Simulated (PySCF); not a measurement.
Compound: C5H4F3NO (charge +1 and doublet state).
Z-matrix (Å and degrees, GFN2-xTB geometry), rows numbered from 1:
```
N 
C   1  1.3304
O   2  1.2152  1  125.17
C   2  1.5012  1  115.25  3   179.44
C   4  1.3537  2  120.38  1  -179.99
C   5  1.4264  4  122.71  2  -179.69
F   6  1.3228  5  118.82  4    -0.08
C   6  1.3789  5  124.14  4   179.95
F   8  1.2888  6  124.15  5   179.64
F   8  1.2945  6  122.51  5    -0.02
H   1  1.0132  2  118.53  3    -0.20
H   1  1.0086  2  123.41  3  -179.26
H   4  1.0827  2  117.34  1    -0.71
H   5  1.0845  4  119.86  2     0.03
```

The hyperfine couplings belong to this conformer and change with its torsions.

The species is `NC(=O)[CH+][CH]C(F)=C(F)F` [radical] (charge +1).

Computed with UKS B3LYP, pcH-1 on C F H N O, non-relativistic, mean-field spin-orbit, GIAO in PySCF. Isolated species at its GFN2-xTB geometry (one conformer only). GFN2-xTB frequencies show an imaginary mode (224i cm⁻¹), so this geometry is no minimum at that level. Couplings are sensitive to structure, and on GFN2-xTB geometries they can be far from those on DFT ones, by a factor of two or more for some ions and for spin on atoms past the first row. The SCF solution wasn't tested for stability.

Problem. Give the principal g shifts and their parts.

Solution. 
```tsv
Δg (ppt)	1	2	3
relativistic mass correction	-0.23	-0.23	-0.23
gauge correction	0.00	0.05	0.05
orbital Zeeman/spin–orbit	0.03	3.71	20.15
total	-0.21	3.52	19.97
```

So g = 2.00211, 2.00584, 2.02229 and g_iso = 2.01008; the tensor is rhombic: the two nearest values differ by 18 % of g3 − g1. Axes: g1 is normal to the molecular plane and g3 points within 6° of the C2–O3 bond.

Problem. What are the electron Larmor frequencies g μB B/h along the three axes at 330 mT?

Solution. 9.2473, 9.2645, 9.3405 GHz for g1, g2 and g3, a range of 93.2 MHz.

Problem. At 9.602 GHz, how far is the centre of the isotropic spectrum from where a free electron (g = 2.002319) resonates?

Solution. B = hν/(g μB) with μB/h = 13.99624 MHz/mT gives 342.62 mT for the free electron and 341.30 mT at g_iso, 1.32 mT lower.

Problem. How much does each term add to the isotropic shift?

Solution. The orbital-Zeeman/spin–orbit term 7.96, the mass correction -0.23 and the gauge correction 0.03 ppt, for a total of 7.76 ppt. The orbital-Zeeman/spin–orbit term is the largest in size. The mass correction is the same along every axis, so the anisotropy comes from the other two: their spans along these axes are 0.06 (gauge) and 20.12 ppt (orbital Zeeman/spin–orbit).

Problem. In a frozen sample, at which fields do the three g values resonate at 9.5, 34, 94 and 263 GHz (hyperfine left aside), and which band first spreads them over more than twice a line width of 1.0 mT?

Solution. 
```tsv
band	GHz	B(g3) mT	B(g2) mT	B(g1) mT	spread mT
X	9.5	335.64	338.39	339.02	3.38
Q	34.0	1201.22	1211.07	1213.33	12.11
W	94.0	3321.03	3348.26	3354.50	33.47
J	263.0	9291.82	9368.01	9385.46	93.64
```

The spread grows in proportion to the frequency. X band is the first where it exceeds 2.0 mT.

The Mulliken spin populations are largest on C4 (+0.40), C8 (+0.28), O3 (+0.17) and C6 (+0.14).

The HOMO–LUMO gaps are 4.17 eV among the α and 1.24 eV among the β orbitals.

The SMILES draws the unpaired electron on C5; the largest computed Mulliken spin population is on C4 (0.40 against -0.02).

Cost: the PySCF run behind this (14 atoms in its input) took 1.8 min of wall time on one thread of Arm Neoverse V1, with a peak memory of 1.1 GiB. The host was shared with other jobs.
